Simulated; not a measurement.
All-electron atom: Pu71+ in [Ar] 3d4 4f1 (not the ground configuration).

Method: Dirac Kohn-Sham, LDA (Slater exchange, Perdew-Wang correlation), spin-unpolarised, spherical densities, point nucleus; open shells fill j = l - 1/2 first; computed with a radial shooting solver on a logarithmic mesh with Libxc functionals.

Energy parts (Ry):
| part | energy |
|---|---|
| total | -48112.5627 |
| kinetic | 62051.9578 |
| electron-nucleus | -115217.8988 |
| Hartree | 5595.7586 |
| exchange-correlation | -542.3803 |

Orbitals (lengths in bohr, moments of r in powers of bohr):
| orbital | occ. | eigenvalue (Ry) | <r^4> | <r^2> | small-component weight |
|---|---|---|---|---|---|
| 1s1/2 | 2 | -9379.855 | 1.741e-07 | 0.0002458 | 1.34e-01 |
| 2s1/2 | 2 | -2089.861 | 0.00002279 | 0.003572 | 3.20e-02 |
| 2p1/2 | 2 | -2033.879 | 0.00001292 | 0.002448 | 3.21e-02 |
| 2p3/2 | 4 | -1717.358 | 0.00002501 | 0.003580 | 2.70e-02 |
| 3s1/2 | 2 | -790.4939 | 0.0006931 | 0.02153 | 1.20e-02 |
| 3p1/2 | 2 | -767.9301 | 0.0005719 | 0.01909 | 1.19e-02 |
| 3p3/2 | 4 | -686.7295 | 0.0008885 | 0.02409 | 1.05e-02 |
| 3d3/2 | 4 | -655.7268 | 0.0005208 | 0.01755 | 1.03e-02 |
| 3d5/2 | 0 | -638.6676 | 0.0005899 | 0.01884 | 9.94e-03 |
| 4f5/2 | 1 | -332.6212 | 0.005743 | 0.06186 | 4.81e-03 |
| 4f7/2 | 0 | -330.1657 | 0.005978 | 0.06328 | 4.76e-03 |

The highest occupied level is 4f5/2 at -4525.5 eV. The configuration is held as typed, so some empty levels lie below it. The density falls to 0.001 e/bohr^3 at r = 0.63 bohr. Summed over all electrons, <r^2> = 0.3365 bohr^2, which gives a Langevin (diamagnetic) susceptibility term of -0.267 x 10^-6 cm^3/mol.

Time and hardware: the calculation behind this took 0.06 s (wall time) on one thread (processor not recorded).
